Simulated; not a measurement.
Results of a calculation; reference values are marked as such.
All-electron atom: Gd2+ in [Xe] 4f7 5d1.

Code: a radial shooting solver on a logarithmic mesh with Libxc functionals. Model: scalar-relativistic Kohn-Sham, r2SCAN, spin-polarised, spherical densities, finite nucleus; open shells are filled with parallel spins first (spin-orbit coupling, left out, can overturn this in heavy ions); meta-GGA in the generalised Kohn-Sham scheme; Fermi nuclear charge, rms radius 5.1569 fm.

Energy parts (hartree):
total: -11271.2334
kinetic: 12101.9529
electron-nucleus: -27463.3780
Hartree: 4339.4284
exchange-correlation: -249.2367

Orbitals (lengths in bohr, moments of r in powers of bohr; <r^-3> diverges for s and p1/2; r(max) is where P^2 peaks):
| orbital | occ. | eigenvalue (hartree) | <1/r> | <r^4> | <r^-3> | r(max) |
|---|---|---|---|---|---|---|
| 1s up | 1 | -1844.218 | 71.64 | 1.143e-06 | - | 0.01392 |
| 1s down | 1 | -1844.218 | 71.64 | 1.143e-06 | - | 0.01392 |
| 2s up | 1 | -305.6858 | 16.63 | 0.0001817 | - | 0.07897 |
| 2s down | 1 | -305.6843 | 16.63 | 0.0001816 | - | 0.07897 |
| 2p up | 3 | -271.9608 | 15.52 | 0.0001359 | 11430 | 0.06395 |
| 2p down | 3 | -271.9592 | 15.52 | 0.0001359 | 11430 | 0.06395 |
| 3s up | 1 | -68.47590 | 6.112 | 0.007011 | - | 0.2240 |
| 3s down | 1 | -68.35298 | 6.120 | 0.006977 | - | 0.2239 |
| 3p up | 3 | -57.97294 | 5.739 | 0.007371 | 2403 | 0.2199 |
| 3p down | 3 | -57.84971 | 5.747 | 0.007327 | 2410 | 0.2198 |
| 3d up | 5 | -44.09362 | 5.436 | 0.005916 | 322.6 | 0.1804 |
| 3d down | 5 | -43.99703 | 5.444 | 0.005864 | 323.7 | 0.1802 |
| 4s up | 1 | -14.43620 | 2.565 | 0.1730 | - | 0.5159 |
| 4s down | 1 | -14.14175 | 2.563 | 0.1731 | - | 0.5156 |
| 4p up | 3 | -10.95752 | 2.359 | 0.2266 | 532.0 | 0.5383 |
| 4p down | 3 | -10.66209 | 2.358 | 0.2272 | 530.9 | 0.5379 |
| 4d up | 5 | -6.12603 | 2.080 | 0.3578 | 60.09 | 0.5594 |
| 4d down | 5 | -5.82839 | 2.076 | 0.3643 | 59.84 | 0.5589 |
| 4f up | 7 | -0.90569 | 1.538 | 2.282 | 8.207 | 0.5671 |
| 4f down | 0 | -0.63286 | 1.487 | 3.480 | 7.762 | 0.5703 |
| 5s up | 1 | -2.43636 | 0.9996 | 5.762 | - | 1.192 |
| 5s down | 1 | -2.28241 | 0.9708 | 6.360 | - | 1.211 |
| 5p up | 3 | -1.57778 | 0.8496 | 10.95 | 75.01 | 1.346 |
| 5p down | 3 | -1.45811 | 0.8236 | 12.08 | 68.66 | 1.372 |
| 5d up | 1 | -0.57149 | 0.5605 | 66.13 | 4.193 | 1.834 |
| 5d down | 0 | -0.47974 | 0.5467 | 78.20 | 3.911 | 1.871 |
| 6s up | 0 | -0.54364 | 0.3762 | 235.0 | - | 3.048 |
| 6p up | 0 | -0.38143 | 0.3018 | 541.8 | 9.291 | 3.745 |

The highest occupied level is 5d up at -15.551 eV. The configuration is held as typed, so some empty levels lie below it. The density falls to 0.001 e/bohr^3 at r = 3.66 bohr.

Cost: the run behind this took 0.34 s on one thread (processor not recorded).
